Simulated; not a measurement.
Reaction (substitution at a C–N bond): `BCN[SiH3]` + `OC(F)F` → `BCOC(F)F` + `N[SiH3]`

Isolated molecules relaxed with PBE0-D4/def2-TZVP; ΔE leaves out vibrations. CCSD(T)/CBS adds triple-zeta CCSD(T) − MP2 to the extrapolated MP2 energy (def2 sets, frozen cores). This one scheme is used for every species. DFT in def2-TZVPP. B3LYP here is the variant with VWN-RPA as its local correlation; programs differ in this. HSE06 is defined as in plane-wave codes. One conformer a species, not always the lowest.

`BCN[SiH3]`:

Cartesian coordinates in Å:
```
B -0.643 -1.516 -1.459
C 0.221 -0.502 -0.677
N -0.411 0.272 0.364
Si 0.400 1.393 1.373
H -0.145 -2.115 -2.367
H -1.782 -1.741 -1.158
H 0.722 0.149 -1.413
H 1.059 -1.127 -0.297
H -1.337 -0.036 0.607
H -0.619 1.997 2.269
H 1.477 0.776 2.205
H 1.058 2.450 0.554
```

`OC(F)F`:

```xyz
6

O    -0.136    0.832    0.690
C    -0.021   -0.031   -0.337
F    -0.880   -1.072   -0.207
F     1.217   -0.581   -0.386
H     0.044    0.362    1.513
H    -0.224    0.491   -1.273
```

`BCOC(F)F`:

```xyz
11

B     0.855   -0.722   -1.204
C     0.615    0.595   -0.421
O     0.253    0.505    0.958
C    -0.969   -0.020    1.175
F    -1.948    0.854    0.808
F    -1.094   -0.229    2.489
H     1.195   -0.625   -2.346
H     0.747   -1.801   -0.704
H     1.572    1.135   -0.432
H    -0.074    1.266   -0.955
H    -1.153   -0.958    0.633
```

`N[SiH3]`:

```xyz
7

N    -0.893    0.530    0.246
Si    0.515   -0.404   -0.079
H    -1.614    0.603   -0.453
H    -0.811    1.390    0.765
H     0.077   -1.725   -0.598
H     1.465    0.173   -1.078
H     1.260   -0.566    1.196
```

| level | ΔE (kcal/mol) | difference from CCSD(T)/CBS |
| --- | --- | --- |
| LDA (SPW92) | 5.0 | 1.0 |
| B3LYP-D4 | 4.0 | 0.0 |
| HSE06-D4 | 4.9 | 0.9 |
| PBE | 4.6 | 0.6 |
| BLYP | 3.5 | -0.5 |
| r2SCAN0 | 4.0 | 0.0 |
| RPA@PBE/def2-TZVPP | 3.1 | -0.9 |
| CCSD/def2-SVP | 5.1 | 1.1 |
| MP2/def2-TZVPP | 4.6 | 0.6 |
| MP2/CBS(def2) | 4.8 | 0.8 |
| CCSD(T)/CBS | 4.0 | 0 |

Largest T1 diagnostic among the species: 0.012.

Leaving LDA and LC-ωPBE aside and taking each functional with its dispersion term where it has one, the values, not all of them listed here, spread over 2.1 kcal/mol, from B97M-V to revPBE-D4. In def2-TZVPP, CCSD(T) changes the Hartree–Fock value by +0.8 kcal/mol (the triples alone add −0.0 kcal/mol) and MP2 changes it by +1.6 kcal/mol.

CCSD(T)/CBS has its own doubt, a few kJ/mol and more with outer-core shells, so smaller differences from it don't rank the levels.

Wall times of runs on species here (6 to 12 atoms): revPBE-D4/def2-TZVPP single point (4 runs), 0.55 to 1.6 s each; PBE-D4/def2-TZVPP single point (4 runs), 0.65 to 2.1 s each; CCSD(T)/def2-SVP single point (4 runs), 0.3 to 7.5 s each; B3LYP-D4/def2-TZVPP single point (4 runs), 0.85 to 3.6 s each; PBE0-D4/def2-TZVP relaxation (4 runs), 4 to 48 s each; PBE0-D4/def2-TZVP vibrational analysis (4 runs), 15 s to 2.1 min each. They ran on 2 to 4 threads of Arm Neoverse V2 or Intel Xeon 6975P-C (where recorded). Some hosts were shared, so the times are rough. The program was a development build.
